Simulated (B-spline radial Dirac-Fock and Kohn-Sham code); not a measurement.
# Energy-loss ionisation edge N2 of Cf

System: the free californium atom, configuration [Rn] 5f10 7s2. Model: the first Born approximation with generalised oscillator strengths from a Dirac-Hartree-Slater potential (longitudinal and transverse terms; continuum final states only, so no white lines or fine structure). Program: a B-spline atomic structure program. The edge is taken at 1620.0 eV (tabulated value).

Input of the calculation (task.json; shells as n, l, electrons):

```json
{"items": [{
  "Z": 98,
  "q": 0,
  "cfg": [[1, 0, 2], [2, 0, 2], [2, 1, 6], [3, 0, 2], [3, 1, 6], [3, 2, 10], [4, 0, 2], [4, 1, 6], [4, 2, 10], [4, 3, 14], [5, 0, 2], [5, 1, 6], [5, 2, 10], [5, 3, 10], [6, 0, 2], [6, 1, 6], [7, 0, 2]],
  "A": 251,
  "rrms": 5.8435,
  "do": "eels",
  "beams": [[60, 20], [60, 50], [80, 20], [80, 50], [100, 100], [120, 20], [120, 50], [200, 5], [200, 10], [200, 20], [200, 100], [300, 10], [300, 50], [300, 100]],
  "edges": {"N2": 1620.0}
}]}
```

Launch: `python xray2_run.py task.json out`

Partial cross sections σ(β, Δ) in barn, integrated over a window Δ above the edge and up to the collection semi-angle β, for parallel illumination:

```
E₀ (kV)  β (mrad)  Δ = 25 eV  Δ = 50 eV  Δ = 100 eV  Δ = 200 eV  Δ = 300 eV
     60        20          ?          ?           ?           ?           ?
     60        50       8.60       17.3        34.4        67.5        97.7
     80        20       3.73       7.37        14.3        27.1        38.4
     80        50       8.28       16.7        33.3        65.9        95.9
    100       100       12.8       25.7        52.0         110         167
    120        20       3.97       7.87        15.4        29.3        41.8
    120        50       7.77       15.7        31.4        63.1        92.6
    200         5       1.05       2.05        3.93        7.29        10.2
    200        10       2.37       4.66        9.03        17.0        24.2
    200        20       4.11       8.18        16.1        31.0        44.5
    200       100       10.2       20.4        41.4        88.6         136
    300        10       2.70       5.33        10.4        19.7        28.1
    300        50       7.17       14.3        28.8        60.3        90.7
    300       100       8.86       17.8        36.0        77.0         118
```

Problem. Give the row for 60 kV and 20 mrad.

Solution. 3.43 b for 25 eV, 6.77 b for 50 eV, 13.1 b for 100 eV, 24.7 b for 200 eV, 34.9 b for 300 eV.
